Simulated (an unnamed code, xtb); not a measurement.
C2FSe: which of two isomers lies lower

Structure I: `FC1=[C][Se]1`, a doublet. Structure II: `[C]#C[Se]F`, a doublet. Both are isolated molecules in the gas phase, relaxed with B3LYP-D3(BJ)/def2-SVP.

Runs give these differences E(II) − E(I): GFN2-xTB +0.737 eV; HF/STO-3G +0.955 eV (at GFN2-xTB geometries); r2SCAN-D4/def2-SVP +1.203 eV (at GFN2-xTB geometries).

Problem. Estimate E(II) − E(I) at the level CCSD(T)/def2-SVP + ΔMP2/def2-TZVPP.

Solution. Calculated at CCSD(T)/def2-SVP + ΔMP2/def2-TZVPP: E(II) − E(I) = +0.932 eV, so structure I lies lower.

Level by level:

```
                             level               geometry  E(II) − E(I) (eV)  departure from the last row (eV)  job, with rough time for the two
                          GFN2-xTB               GFN2-xTB              +0.737                            −0.195                      optimisation
                         HF/STO-3G               GFN2-xTB              +0.955                            +0.023                single point, 17 s
                r2SCAN-D4/def2-SVP               GFN2-xTB              +1.203                            +0.271                single point, 19 s
             B3LYP-D3(BJ)/def2-SVP  B3LYP-D3(BJ)/def2-SVP              +0.966                            +0.033             optimisation, 3.5 min
                       HF/def2-SVP  B3LYP-D3(BJ)/def2-SVP              +0.885                            −0.048           part of the CCSD(T) run
                      MP2/def2-SVP  B3LYP-D3(BJ)/def2-SVP              +1.330                            +0.398           part of the CCSD(T) run
                  CCSD(T)/def2-SVP  B3LYP-D3(BJ)/def2-SVP              +1.119                            +0.187                      single point
CCSD(T)/def2-SVP + ΔMP2/def2-TZVPP  B3LYP-D3(BJ)/def2-SVP              +0.932                                               single point, 2.8 min
```

As drawn, II has 1 C≡C, 1 F–Se in place of 1 C–F, 1 C=C, 1 C–Se. Structure I has a 3-membered ring, II no ring.

The levels shown agree on the order. The largest departure from CCSD(T)/def2-SVP + ΔMP2/def2-TZVPP is that of MP2/def2-SVP, 0.398 eV. The last row adds to CCSD(T) the change of the MP2 difference between the two basis sets, here −0.187 eV, a large step that makes the value less sure.

With harmonic frequencies from B3LYP-D3(BJ)/def2-SVP (ideal gas, rigid rotor, one conformer each, 298.15 K, 1 atm): the zero-point term adds −0.048 eV; ΔH is +0.905 and ΔG +0.856 eV.

Open shells are spin-unrestricted, with notable spin contamination under HF/STO-3G. The correlated steps freeze 12 core orbitals; the filled d shell of Se is correlated, in a basis made for valence electrons. Codes used: unnamed code, xtb 6.7.1; the last row on 1 thread of AMD EPYC (Zen 3) on a shared host.
